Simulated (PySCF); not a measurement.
C₅H₁₄NSi, charge -1, singlet, at a GFN2-xTB geometry of the parent state (a state made from the parent by changing its charge) (in this run its highest filled SCF level lies above zero, so its values depend strongly on the basis, on diffuse functions most of all); PySCF with DF-B3LYP/6-31G.

Input for PySCF:
```python
from pyscf import gto, scf, dft

mol = gto.Mole()
mol.atom = '''
    C     1.926319   -0.484117    1.035644
    N     1.170869    0.074577    0.028461
    C     1.924257    0.476404   -1.135008
    Si   -0.576743   -0.015908    0.033241
    C    -1.250230    1.216673   -1.252876
    C    -1.186991    0.459722    1.775564
    C    -1.205305   -1.775641   -0.386387
    H     1.429950   -0.749988    1.944652
    H     2.984350   -0.309867    1.034691
    H     2.747855    1.130786   -0.838895
    H     1.283566    1.010938   -1.829038
    H     2.349555   -0.391901   -1.647779
    H    -0.818400    2.205887   -1.138130
    H    -1.068901    0.885944   -2.270562
    H    -2.324341    1.316771   -1.136714
    H    -0.986022   -0.327449    2.494708
    H    -2.259074    0.628916    1.774923
    H    -0.709847    1.365349    2.137048
    H    -0.948864   -2.062525   -1.402616
    H    -0.765578   -2.512255    0.279892
    H    -2.284223   -1.848183   -0.288406
'''
mol.basis = '6-31g'
mol.charge = -1
mol.spin = 0
mol.verbose = 4
mol.build()

mf = dft.RKS(mol)
mf.xc = 'b3lyp'
mf = mf.density_fit(auxbasis='def2-universal-jkfit')
mf.kernel()
```

The log (banner, timings and long lists left out):

```
PySCF version 2.14.0

[INPUT] verbose = 4
[INPUT] num. atoms = 21
[INPUT] num. electrons = 66
[INPUT] charge = -1
[INPUT] spin (= nelec alpha-beta = 2S) = 0
[INPUT] symmetry False subgroup None
[INPUT] Mole.unit = angstrom
[INPUT] Symbol           X                Y                Z      unit          X                Y                Z       unit  Magmom
[...]
nuclear repulsion = 401.266969203852
number of shells = 65
number of NR pGTOs = 234
number of NR cGTOs = 95
basis = 6-31g
ecp = {}

******** <class 'pyscf.df.df_jk.DFRKS'> ********
method = DFRKS
initial guess = minao
damping factor = 0
level_shift factor = 0
DIIS = <class 'pyscf.scf.diis.CDIIS'>
diis_start_cycle = 1
diis_space = 8
diis_damp = 0
SCF conv_tol = 1e-09
SCF conv_tol_grad = None
SCF max_cycles = 50
direct_scf = False
XC library pyscf.dft.libxc version 7.1.2
    S. Lehtola, C. Steigemann, M. J. T. Oliveira, and M. A. L. Marques,  SoftwareX 7, 1–5 (2018)
XC functionals = b3lyp
    P. J. Stephens, F. J. Devlin, C. F. Chabalowski, and M. J. Frisch,  J. Phys. Chem. 98, 11623 (1994)
radial grids:
    Treutler-Ahlrichs [JCP 102, 346 (1995); DOI:10.1063/1.469408] (M4) radial grids

becke partition: Becke, JCP 88, 2547 (1988); DOI:10.1063/1.454033
pruning grids: <function nwchem_prune>
grids dens level: 3
symmetrized grids: False
atomic radii adjust function: <function treutler_atomic_radii_adjust>
small_rho_cutoff = 0
Set gradient conv threshold to 3.16228e-05
Initial guess from minao.
tot grids = 240984
******** <class 'pyscf.df.df.DF'> ********
auxbasis = def2-universal-jkfit
init E= -543.485291584828
[...]
cycle= 1 E= -542.773085574247  delta_E= 0.712  |g|= 0.903  |ddm|= 4.14
[...]
cycle= 2 E= -541.63209054762  delta_E= 1.14  |g|= 1.78  |ddm|= 19.3
[...]
cycle= 3 E= -542.914468336671  delta_E= -1.28  |g|= 0.549  |ddm|= 19.3
[...]
cycle= 4 E= -543.005728350942  delta_E= -0.0913  |g|= 0.128  |ddm|= 0.866
[...]
cycle= 5 E= -543.013541235497  delta_E= -0.00781  |g|= 0.0538  |ddm|= 0.829
[...]
cycle= 6 E= -543.014085897225  delta_E= -0.000545  |g|= 0.0262  |ddm|= 0.116
[...]
cycle= 7 E= -543.014243073012  delta_E= -0.000157  |g|= 0.00475  |ddm|= 0.0688
[...]
cycle= 8 E= -543.01425012614  delta_E= -7.05e-06  |g|= 0.00157  |ddm|= 0.0208
[...]
cycle= 9 E= -543.014251029768  delta_E= -9.04e-07  |g|= 0.000658  |ddm|= 0.0106
[...]
cycle= 10 E= -543.014251267108  delta_E= -2.37e-07  |g|= 0.000208  |ddm|= 0.00894
[...]
cycle= 11 E= -543.01425130413  delta_E= -3.7e-08  |g|= 4.73e-05  |ddm|= 0.00367
[...]
cycle= 12 E= -543.014251311229  delta_E= -7.1e-09  |g|= 2.65e-05  |ddm|= 0.00212
[...]
cycle= 13 E= -543.014251312922  delta_E= -1.69e-09  |g|= 1.48e-05  |ddm|= 0.000994
[...]
cycle= 14 E= -543.01425131355  delta_E= -6.28e-10  |g|= 4.6e-06  |ddm|= 0.000831
[...]
Extra cycle  E= -543.014251313575  delta_E= -2.47e-11  |g|= 4.96e-06  |ddm|= 0.000125
converged SCF energy = -543.014251313575
```
